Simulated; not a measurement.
Species: Fl. Configuration: [Rn] 5f14 6d10 7s2 7p2 (a chosen configuration; the ground configuration is not known).

All-electron calculation, scalar-relativistic Kohn-Sham, PBE, spin-polarised, spherical densities, finite nucleus; open shells are filled with parallel spins first (spin-orbit coupling, left out, can overturn this in heavy ions); Fermi nuclear charge, rms radius 6.1 fm (estimated from 0.836 A^(1/3) + 0.57 fm). Program: a radial shooting solver on a logarithmic mesh with Libxc functionals.

Energy parts (eV):
total: -1339639.05
kinetic: 1802134.42
electron-nucleus: -3596158.23
Hartree: 473608.48
exchange-correlation: -19223.71

Orbitals (lengths in bohr, moments of r in powers of bohr; r(max) is where P^2 peaks):
[
 {"orbital": "1s up", "occ.": "1", "eigenvalue (eV)": "-201827.7", "r(max)": "0.005008"},
 {"orbital": "1s down", "occ.": "1", "eigenvalue (eV)": "-201827.7", "r(max)": "0.005008"},
 {"orbital": "2s up", "occ.": "1", "eigenvalue (eV)": "-41462.05", "r(max)": "0.03307"},
 {"orbital": "2s down", "occ.": "1", "eigenvalue (eV)": "-41462.05", "r(max)": "0.03307"},
 {"orbital": "2p up", "occ.": "3", "eigenvalue (eV)": "-30732.38", "r(max)": "0.03107"},
 {"orbital": "2p down", "occ.": "3", "eigenvalue (eV)": "-30732.38", "r(max)": "0.03107"},
 {"orbital": "3s up", "occ.": "1", "eigenvalue (eV)": "-11163.14", "r(max)": "0.09615"},
 {"orbital": "3s down", "occ.": "1", "eigenvalue (eV)": "-11163.13", "r(max)": "0.09615"},
 {"orbital": "3p up", "occ.": "3", "eigenvalue (eV)": "-8308.520", "r(max)": "0.1054"},
 {"orbital": "3p down", "occ.": "3", "eigenvalue (eV)": "-8308.514", "r(max)": "0.1054"},
 {"orbital": "3d up", "occ.": "5", "eigenvalue (eV)": "-6640.190", "r(max)": "0.08758"},
 {"orbital": "3d down", "occ.": "5", "eigenvalue (eV)": "-6640.186", "r(max)": "0.08758"},
 {"orbital": "4s up", "occ.": "1", "eigenvalue (eV)": "-3218.749", "r(max)": "0.2134"},
 {"orbital": "4s down", "occ.": "1", "eigenvalue (eV)": "-3218.741", "r(max)": "0.2134"},
 {"orbital": "4p up", "occ.": "3", "eigenvalue (eV)": "-2296.002", "r(max)": "0.2406"},
 {"orbital": "4p down", "occ.": "3", "eigenvalue (eV)": "-2295.994", "r(max)": "0.2406"},
 {"orbital": "4d up", "occ.": "5", "eigenvalue (eV)": "-1661.836", "r(max)": "0.2436"},
 {"orbital": "4d down", "occ.": "5", "eigenvalue (eV)": "-1661.829", "r(max)": "0.2436"},
 {"orbital": "4f up", "occ.": "7", "eigenvalue (eV)": "-1082.135", "r(max)": "0.2049"},
 {"orbital": "4f down", "occ.": "7", "eigenvalue (eV)": "-1082.127", "r(max)": "0.2049"},
 {"orbital": "5s up", "occ.": "1", "eigenvalue (eV)": "-850.8472", "r(max)": "0.4243"},
 {"orbital": "5s down", "occ.": "1", "eigenvalue (eV)": "-850.8336", "r(max)": "0.4243"},
 {"orbital": "5p up", "occ.": "3", "eigenvalue (eV)": "-542.4766", "r(max)": "0.4888"},
 {"orbital": "5p down", "occ.": "3", "eigenvalue (eV)": "-542.4643", "r(max)": "0.4888"},
 {"orbital": "5d up", "occ.": "5", "eigenvalue (eV)": "-309.9621", "r(max)": "0.5370"},
 {"orbital": "5d down", "occ.": "5", "eigenvalue (eV)": "-309.9455", "r(max)": "0.5370"},
 {"orbital": "5f up", "occ.": "7", "eigenvalue (eV)": "-98.3482", "r(max)": "0.5881"},
 {"orbital": "5f down", "occ.": "7", "eigenvalue (eV)": "-98.3246", "r(max)": "0.5881"},
 {"orbital": "6s up", "occ.": "1", "eigenvalue (eV)": "-162.2850", "r(max)": "0.8345"},
 {"orbital": "6s down", "occ.": "1", "eigenvalue (eV)": "-162.2474", "r(max)": "0.8345"},
 {"orbital": "6p up", "occ.": "3", "eigenvalue (eV)": "-77.4225", "r(max)": "1.015"},
 {"orbital": "6p down", "occ.": "3", "eigenvalue (eV)": "-77.3955", "r(max)": "1.016"},
 {"orbital": "6d up", "occ.": "5", "eigenvalue (eV)": "-17.1535", "r(max)": "1.295"},
 {"orbital": "6d down", "occ.": "5", "eigenvalue (eV)": "-16.9285", "r(max)": "1.293"},
 {"orbital": "7s up", "occ.": "1", "eigenvalue (eV)": "-15.7030", "r(max)": "1.892"},
 {"orbital": "7s down", "occ.": "1", "eigenvalue (eV)": "-14.9808", "r(max)": "1.875"},
 {"orbital": "7p up", "occ.": "2", "eigenvalue (eV)": "-3.6285", "r(max)": "2.850"},
 {"orbital": "7p down", "occ.": "0", "eigenvalue (eV)": "-2.4538", "r(max)": "2.821"}
]

The highest occupied level is 7p up at -3.628 eV. Summed over all electrons, <r^2> = 93.04 bohr^2, which gives a Langevin (diamagnetic) susceptibility term of -73.7 x 10^-6 cm^3/mol. The density falls to 0.001 e/bohr^3 at r = 4.83 bohr. Spin moment in Bohr magnetons: 2. The electron density at the nucleus is 4.888e+07 e/bohr^3 (large components only).

Timing: the run behind this took 0.35 s of wall time on one thread (processor not recorded).
